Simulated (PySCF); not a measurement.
Q: What does the PBE0-D3(BJ)/def2-SVP structure of InChI=1S/C9H12O/c1-7-4-8(2)6-9(5-7)10-3/h4-6H,1-3H3 look like in three dimensions?

A: 
```xyz
22
C9H12O angstrom
C      2.6605    0.0928    0.3992
O      1.6152   -0.7878    0.1065
C      0.3511   -0.3122    0.0813
C      0.0117    1.0224    0.3157
C     -1.3300    1.4245    0.2676
C     -1.6908    2.8680    0.4751
C     -2.3147    0.4769   -0.0092
C     -1.9874   -0.8663   -0.2437
C     -3.0637   -1.8815   -0.5022
C     -0.6503   -1.2497   -0.1996
H      2.5505    0.5454    1.4010
H      3.5860   -0.4968    0.3776
H      2.7383    0.9043   -0.3463
H      0.7801    1.7652    0.5341
H     -1.0042    3.3599    1.1796
H     -2.7141    2.9760    0.8623
H     -1.6390    3.4261   -0.4748
H     -3.3630    0.7869   -0.0443
H     -3.9220   -1.4344   -1.0244
H     -2.6911   -2.7202   -1.1075
H     -3.4407   -2.3022    0.4451
H     -0.3503   -2.2847   -0.3773
```

Any rigid rotation of these coordinates is as good. Atoms count from 1 in this order. The 2 C–O bonds span 1.351 Å (O2–C3, drawn single) to 1.398 Å (C1–O2, drawn single), a spread of 0.047 Å. The 8 C–C bonds span 1.392 Å (C8–C10, aromatic) to 1.502 Å (C5–C6, drawn single), a spread of 0.110 Å. Of the pairs four or more bonds apart, C1···H14 is among the closest relative to their van der Waals radii: 2.52 Å, 87 % of the sum of Bondi's values. The 6-membered ring C3–C4–C5–C7–C8–C10 has internal angles of 118.9° to 121.3° (sum 720°, against 720° for a flat polygon); it is planar, 0.00 Å rms from its mean plane, widest ring torsion 0°.

Bonds between heavy atoms (Å): C1–O2 1.398, O2–C3 1.351, C3–C4 1.397, C4–C5 1.402, C5–C6 1.502, C5–C7 1.394, C7–C8 1.402, C8–C9 1.502, C8–C10 1.392, C3–C10 1.400.

Method used: PySCF, PBE0-D3(BJ)/def2-SVP geometry optimisation, gas phase.

Not checked by PBE0-D3(BJ)/def2-SVP frequencies. The numbers are those of one conformer (C1–O2–C3–C4 1°).

Time and hardware: the PBE0-D3(BJ)/def2-SVP geometry optimisation behind this (22 atoms in its input) took 1.7 min of wall time on one thread (processor not recorded).
